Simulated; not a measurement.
Br$_{2}$Hg, charge -1, doublet, at the geometry of the source list (a state made from the parent by changing its charge; the spin is typed, not shown lowest) (core potentials on Hg) (a gas-phase anion, which may not be bound at this level); HF/def2-SV(P) run with an electronic-structure code.

Starting point, a job that works:

The program was given this input:
Input:
```yaml
crystal:
  periodic: [false, false, false]
  atoms:
    - {symbol: Hg, position_ang: [-0.00000000, 0.00000000, 0.00000000]}
    - {symbol: Br, position_ang: [-0.22500000, 1.90820000, -1.51100000]}
    - {symbol: Br, position_ang: [0.22500000, -1.90820000, 1.51100000]}
basis:
  gaussian:
    orbitals: def2-SV_P_.json
hamiltonian:
  xc: hf
total_charge: -1
magnetization: {spin_polarized: true, initial_magnetization: 1}
```
The basis file holds def2-SV(P) in the JSON format of the Basis Set Exchange.

It converges to -5296.79968 Eh.

Edit:
```diff
   atoms:
-    - {symbol: Hg, position_ang: [-0.00000000, 0.00000000, 0.00000000]}
+    - {symbol: Hg, position: [-0.00000000, 0.00000000, 0.00000000]}
```

**Question.** What does the program do after this edit?

**Answer.** position was typed without its unit. The program stops before any SCF cycle: `Error: invalid value for 'crystal.atoms': an atom of a molecule in open space has symbol and position_ang alone`.

Edit:
Input:
```diff
   gaussian:
-    orbitals: def2-SV_P_.json
+  orbitals: def2-SV_P_.json
 hamiltonian:
```

**Question.** What does the program do after this edit?

**Answer.** The block under gaussian lost its indent. The program stops before any SCF cycle: `Error: YAML parse error: error: line 8 column 11: 'gaussian:' is empty; name the basis at 'orbitals', or remove the key`.

Edit:
Input:
```diff
-    - {symbol: Br, position_ang: [-0.22500000, 1.90820000, -1.51100000]}
-    - {symbol: Br, position_ang: [0.22500000, -1.90820000, 1.51100000]}
+    - {symbol: Br, position_ang: [-0.42518838, 3.60597539, -2.85537617]}
+    - {symbol: Br, position_ang: [0.42518838, -3.60597539, 2.85537617]}
 basis:
```

**Question.** Predict the outcome of the edited job.

**Answer.** Coordinates in bohr were typed under position_ang. The run ends without an error, but with the wrong result: -5296.79071 Eh against -5296.79968 Eh for the correct input (5.63 kcal/mol).

Edit:
```diff
 crystal:
-  periodic: [false, false, false]
   atoms:
```

**Question.** What happens when this is run?

**Answer.** periodic was left out. The program stops before any SCF cycle: `Error: YAML parse error: error: line 2 column 3: crystal: missing field 'lattice' (a structure is typed as 'lattice' and 'atoms', a molecule's as 'atoms' in Å alone, or read from a run's directory, 'checkpoint')`.
